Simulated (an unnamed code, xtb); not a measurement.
## Relaxing a trial structure of CH3Cl2Si+

The starting geometry of this gas-phase singlet has its atoms placed at random.

```yaml
atoms:
  - { symbol: C, position_ang: [-1.1012, 1.5818, 0.1265] }
  - { symbol: Cl, position_ang: [-0.6492, 1.0450, -1.6878] }
  - { symbol: Cl, position_ang: [1.2208, 0.1755, -0.8901] }
  - { symbol: Si, position_ang: [-0.1046, -0.1462, 0.3428] }
  - { symbol: H, position_ang: [-0.5562, -1.0839, -0.6918] }
  - { symbol: H, position_ang: [-1.7203, 0.1013, -1.4163] }
  - { symbol: H, position_ang: [-0.2148, -0.4811, 2.1235] }
```

Task: One run relaxed it with r2SCAN-D4/def2-SVP. What is a likely outcome?

Result: It ends as a structure with Cl2 bridging C1 and H6, given below by its coordinates. Distances that change by over a tenth: Cl3–Si4 (1.84 → 2.14 Å). Contacts that open: Cl2–Cl3 (2.21 → 3.21 Å), Cl2–Si4 (2.42 → 3.15 Å). Contacts that close: Si4–H7 (1.82 → 1.47 Å).

The energy falls by 7.54 eV over 19 steps:

```
step  E − E(last) (eV)
   1             7.545
   3             1.879
   5             0.462
   7             0.053
   9             0.016
  11             0.009
  13             0.001
  15             0.000
  17             0.000
  19             0.000
```

Final geometry (Å):

```xyz
7

C    -0.5174    1.3443   -0.1205
Cl   -1.3441    1.4633   -1.7071
Cl    1.4403    0.4399   -0.4856
Si   -0.2237   -0.3800    0.5821
H    -0.7313   -1.5881   -0.1091
H    -1.7611    0.3204   -2.2890
H     0.0118   -0.4074    2.0361
```

From the same start GFN2-xTB ends elsewhere, differing in C1–Cl3 (1.74 against 2.19 Å here), Cl3–Si4 (3.15 against 2.14 Å here).

From so rough a start the end depends on the optimiser's path, so another program may land elsewhere. The end wasn't checked by frequencies. Run with the unnamed code, 32 s on 2 threads of Intel(R) Xeon(R) Platinum 8488C (Sapphire Rapids), on a shared host.
